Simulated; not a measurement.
Sc II, 20 electrons, occupied as [Ne] 3s2 3p4 3d1 4s1 4d2 (not the ground configuration). Method: non-relativistic Kohn-Sham, exchange-only LDA, spin-polarised, spherical densities, point nucleus; open shells are filled with parallel spins first; computed with a radial shooting solver on a logarithmic mesh with Libxc functionals.

Normalised radial functions P(r) = r R(r), r in bohr:

```
   r/bohr * 3p down, o 3d down, + 4s down (the largest magnitude, 1.03, reaches the edge; | marks zero, & curves that meet)
 0.007232                             &+
 0.008352                             & +
 0.009569                             & +
  0.01096                             & +
  0.01266                             & +
  0.01451                             o*+
  0.01662                             o* +
  0.01919                             o* +
  0.02199                             o* +
  0.02519                             o* +
  0.02886                             o *+
  0.03333                             o *+
  0.03819                             o  &
  0.04375                             o  &
  0.05053                             o  +*
  0.05789                             o  + *
  0.06632                             o +   *
   0.0766                             o +    *
  0.08775                             |&       *
   0.1005                             +o        *
   0.1152                            +|o         *
    0.133                          +  | o          *
   0.1524                         +   | o           *
   0.1746                        +    |  o          *
   0.2017                       +     |   o         *
    0.231                       +     |    o       *
   0.2647                       +     |      o   *
   0.3057                        +    |       &
   0.3502                          +  |   *     o
   0.4012                            &|            o
   0.4597                       *     | +            o
   0.5309                *            |    +           o
   0.6082           *                 |       +          o
   0.6968       *                     |        +           o
   0.8048   *                         |         +           o
    0.922  *                          |        +             o
    1.056   *                         |     +                o
     1.22     *                       |+                    o
    1.398         *               +   |                   o
    1.601             *      +        |                o
    1.835               + *           |              o
    2.119            +        *       |          o
    2.427           +            *    |       o
    2.781            +             *  |     o
    3.212              +             *|   o
     3.68                 +           * o
    4.216                    +        *o
    4.868                       +     *o
    5.578                         +   &
     6.39                           + &
    7.321                            +&
    8.455                             &
    9.687                             &
     11.1                             &
    12.82                             &
    14.68                             &
```

3p down: eigenvalue -54.456 eV, 1 radial node at r = 0.391 bohr, <r> = 1.11 bohr, 90 % of the charge inside 1.69 bohr. 3d down (empty): eigenvalue -22.021 eV, 0 radial nodes, <r> = 1.27 bohr, 90 % of the charge inside 2.07 bohr. 4s down (empty): eigenvalue -11.793 eV, 3 radial nodes at r = 0.0968, 0.412, 1.26 bohr, <r> = 2.79 bohr, 90 % of the charge inside 4.09 bohr.

Run time: the run behind this took 0.23 s of wall time on one thread (processor not recorded).
